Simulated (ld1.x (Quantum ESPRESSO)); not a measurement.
Pseudopotential generation for Pu: ultrasoft, PBE, scalar-relativistic.

* Element: plutonium (Pu)
* Generator: ld1.x (Quantum ESPRESSO) 7.5
* Type: ultrasoft
* Functional: PBE
* Relativity: scalar-relativistic
* Frozen core: [Xe] 4f14 5d10
* Valence charge: 16
* Reference configuration: 5f6 6s2 6p6 6d0 7s1.5 7p0 (charge +0.5)
* Partial waves: 6s (bound): rcut 1.80, rcutus 2.25 bohr; 7s (bound): rcut 1.80, rcutus 2.25 bohr; 6p (bound): rcut 2.50, rcutus 3.10 bohr; 7p (bound, empty): rcut 2.50, rcutus 3.10 bohr; 6d (bound, empty): rcut 2.15, rcutus 2.75 bohr; 6d channel at 0.01 Ry: rcut 2.15, rcutus 2.75 bohr; 5f (bound): rcut 1.35, rcutus 1.55 bohr; 5f channel at 0.1 Ry: rcut 1.35, rcutus 1.55 bohr
* Local potential: all-electron potential smoothed inside 2.35 bohr (lloc = -1)
* Core correction: none
* Augmentation charge: built from norm-conserving waves at rcut, not smoothed further

All-electron outer shells of the reference configuration (PBE, scalar-relativistic, ld1.x):

```tsv
shell	level (eV)	outermost node (bohr)	outermost maximum (bohr)
5p	-225.91	0.39	0.67
5d	-108.89	0.41	0.76
6s	-51.98	0.75	1.29
6p	-25.35	0.85	1.56
7s	-6.30	1.69	3.38
5f	-4.90	0.42	0.99
6d	-3.93	1.03	2.42
7p	-2.92	2.17	4.80
```

What the tests gave:

| Quantity | Value |
| --- | --- |
| Configuration tests | test run stopped at test 3 of 7 (negative rho) |
| Lowest eigenvalue of the overlap operator | -0.20 (p channel); it is negative, so in a basis up to 400 Ry S is not positive definite and the file is unfit for use |

An occupied level of the Bessel-basis test differs from the generator's by 0.96 Ry, so cutoffs and ghosts were not judged. Its overlap operator is not positive definite in a basis up to 400 Ry (lowest eigenvalue p -0.20), so the file is unfit for use: the generalised eigenproblem breaks down once the basis is large enough, and its test numbers describe a broken file. The potential misses its own reference levels by up to 1.0 eV, so it is not fit for use.

Generation and tests took about 2.6 s on one core of a shared server CPU.
